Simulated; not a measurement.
All-electron atom: At48+ in [Kr] 4d1 (the NIST ground configuration).

All-electron calculation, non-relativistic Kohn-Sham, TPSS, spin-polarised, spherical densities, point nucleus; open shells are filled with parallel spins first (spin-orbit coupling, left out, can overturn this in heavy ions); meta-GGA in the generalised Kohn-Sham scheme; relativity is left out, which matters for an element this heavy. Program: a radial shooting solver on a logarithmic mesh with Libxc functionals.

Energy parts (eV):
part                       energy
total                  -534598.06
kinetic                 534540.88
electron-nucleus      -1169775.46
Hartree                 108409.88
exchange-correlation     -7773.36

Orbitals (lengths in bohr, moments of r in powers of bohr; r(max) is where P^2 peaks):
orbital,occ.,eigenvalue (eV),<r^4>,r(max),<r>,<1/r>
1s up,1,-87636.10,4.510e-07,0.01182,0.01780,84.46
1s down,1,-87636.10,4.510e-07,0.01182,0.01780,84.46
2s up,1,-16911.62,0.00007120,0.06403,0.07465,19.97
2s down,1,-16910.08,0.00007120,0.06403,0.07465,19.97
2p up,3,-16397.01,0.00004439,0.04963,0.06303,20.00
2p down,3,-16395.86,0.00004438,0.04963,0.06303,20.00
3s up,1,-5837.909,0.002183,0.1726,0.1842,7.943
3s down,1,-5837.308,0.002180,0.1726,0.1841,7.945
3p up,3,-5599.150,0.001897,0.1619,0.1749,7.893
3p down,3,-5598.447,0.001895,0.1619,0.1748,7.894
3d up,5,-5163.646,0.001212,0.1266,0.1519,7.811
3d down,5,-5162.361,0.001211,0.1267,0.1519,7.811
4s up,1,-2811.560,0.02919,0.3572,0.3606,3.997
4s down,1,-2807.589,0.02924,0.3572,0.3608,3.994
4p up,3,-2703.599,0.02858,0.3519,0.3561,3.946
4p down,3,-2699.571,0.02863,0.3519,0.3563,3.944
4d up,1,-2513.710,0.02593,0.3341,0.3425,3.849
4d down,0,-2509.595,0.02598,0.3341,0.3427,3.848
5s up,0,-1647.237,0.2201,0.6261,0.6042,2.377
5s down,0,-1645.705,0.2206,0.6264,0.6046,2.376
5p up,0,-1594.109,0.2247,0.6274,0.6049,2.348
5p down,0,-1592.589,0.2253,0.6277,0.6052,2.346

The highest occupied level is 4d up at -2513.7 eV. Virial ratio -V/T = 2.00011. The electron density at the nucleus is 4.428e+05 e/bohr^3. For comparison, the ionisation energy in NIST's Atomic Spectra Database is 2576 eV (theoretical). In exact Kohn-Sham theory the highest level is minus the ionisation energy, but local and semilocal functionals leave it too shallow, through self-interaction and a potential that decays too fast; potentials with the right tail come closer.

The calculation behind this took 0.15 s of wall time on one thread (processor not recorded).
